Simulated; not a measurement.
The numbers below are computed, except where a source is named.
Numerical settings for neutral einsteinium, [Rn] 5f11 7s2. Level of theory: scalar-relativistic Kohn-Sham, BLYP, spin-polarised, spherical densities, point nucleus; open shells are filled with parallel spins first (spin-orbit coupling, left out, can overturn this in heavy ions) (a radial shooting solver on a logarithmic mesh with Libxc functionals). The defaults (mesh step 0.008 in ln r, mesh end at 40 bohr or more with all orbitals vanishing there, Anderson mixing 0.5 over 9 steps, residual threshold near 1e-9 with the energy settled to 1e-9 hartree or 1e-11 of itself, here a cap of 81 iterations) give E = -33832.468 hartree and 5f at -3.383 eV in 16 iterations. Run on one thread of a shared host, so times are rough (Arm Neoverse N1): 0.54 s of CPU time, 0.54 s wall, 16 iterations on 2728 mesh points. Changes against that run (0 stands for a change within the tolerance of the run):

| setting | iterations | converged | E (mhartree) | e(5f) (meV) | CPU (s) |
|---|---|---|---|---|---|
| mesh step in ln r 0.2 | 4 | no | diverged | - | 0.02 |
| mesh step in ln r 0.05 | 16 | yes | +0.53 | -0.0818 | 0.12 |
| mesh step in ln r 0.012 | 16 | yes | 0 | 0 | 0.38 |
| mesh end (bohr) 5 | 15 | level above zero | +256 | +3.61e+03 | 0.43 |
| mesh end (bohr) 12 | 16 | yes | +0.244 | +23 | 0.51 |
| residual threshold 1e-16 | 81 | no | 0 | 0 | 1.3 |
| residual threshold 0.001 | 9 | yes | +0.0163 | +4.79 | 0.37 |
| mixing 0.2 | 24 | yes | 0 | 0 | 0.85 |
| linear mixing, mixing 0.2 | 81 | no | 0 | 0 | 2.1 |
| linear mixing, mixing 1 | 81 | no | +6.76e+05 | -1.84e+06 | 8.4 |
| mixing history 3 | 19 | yes | 0 | 0 | 0.59 |
| iteration cap 3 | 3 | no | -509 | -2.67e+03 | 0.14 |

Settled on a wrong energy, with an occupied level pushed above zero by the early mesh end: mesh end (bohr) 5 (+0.256 hartree). Apart from these: no run marked as converged misses the energy by more than 1 mhartree. A mesh that ends early acts as a hard wall.
